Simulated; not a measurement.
Program: an electronic-structure code.

input.yaml

```yaml
crystal:
  periodic: [false, false, false]
  atoms:
    - { symbol: "N", position_ang: [-0.593828, 0.478016, 1.848299] }
    - { symbol: C, position_ang: [0.198229, -0.380232, 0.975594] }
    - { symbol: "N", position_ang: [0.532492, 0.134212, -0.359749] }
    - { symbol: Ga, position_ang: [-0.092539, -0.436919, -1.986808] }
    - { symbol: Cl, position_ang: [0.682235, 0.705161, -3.681146] }
    - { symbol: H, position_ang: [-0.085763, 1.350709, 2.047691] }
    - { symbol: H, position_ang: [-1.458568, 0.761742, 1.366732] }
    - { symbol: H, position_ang: [-0.353224, -1.335852, 0.840559] }
    - { symbol: H, position_ang: [1.134293, -0.63227, 1.524916] }
    - { symbol: H, position_ang: [1.194493, 0.917808, -0.350545] }
    - { symbol: H, position_ang: [-1.092421, -1.619375, -2.204842] }
basis:
  gaussian: { orbitals: def2-SVP }
hamiltonian:
  xc: revpbe
neb:
  order_check: false
  images: 5
  f_tol: 0.05
  max_iterations: 8
  initial_path: idpp
  final_atoms:
    - { symbol: "N", position_ang: [-0.76673439, 0.46588281, 0.60816277] }
    - { symbol: C, position_ang: [0.4368072, -0.38345878, 0.99944066] }
    - { symbol: "N", position_ang: [1.06965909, -0.78402041, -0.23789221] }
    - { symbol: Ga, position_ang: [-0.31850535, -0.20407827, -1.45144548] }
    - { symbol: Cl, position_ang: [0.14611853, 1.65609925, -2.57323534] }
    - { symbol: H, position_ang: [-0.56458545, 1.47461747, 0.66671861] }
    - { symbol: H, position_ang: [-1.61475061, 0.28448504, 1.16610571] }
    - { symbol: H, position_ang: [0.01184663, -1.24680493, 1.56774821] }
    - { symbol: H, position_ang: [1.1082318, 0.16446016, 1.69919696] }
    - { symbol: H, position_ang: [1.98899771, -0.34872323, -0.36616512] }
    - { symbol: H, position_ang: [-1.43168615, -1.1354591, -2.05793378] }
  relax_end_points: true
```

Launched with:

```bash
$ dft run input.yaml --threads 2 --pin off --max-ram 3072MiB --backend cpu --events-out ev --progress --plain --runs-dir out
```

Q: What does the program answer?

A: The input was rejected before any iteration.

```
Error: invalid value for `basis.gaussian`: such a run doesn't read neb.relax_end_points; remove what it names
```

The revPBE/def2-SVP path search behind this (11 atoms in its input) lasted 0.02 s of wall time on 2 threads of Arm Neoverse V2. The host was shared, and the program was a development build.
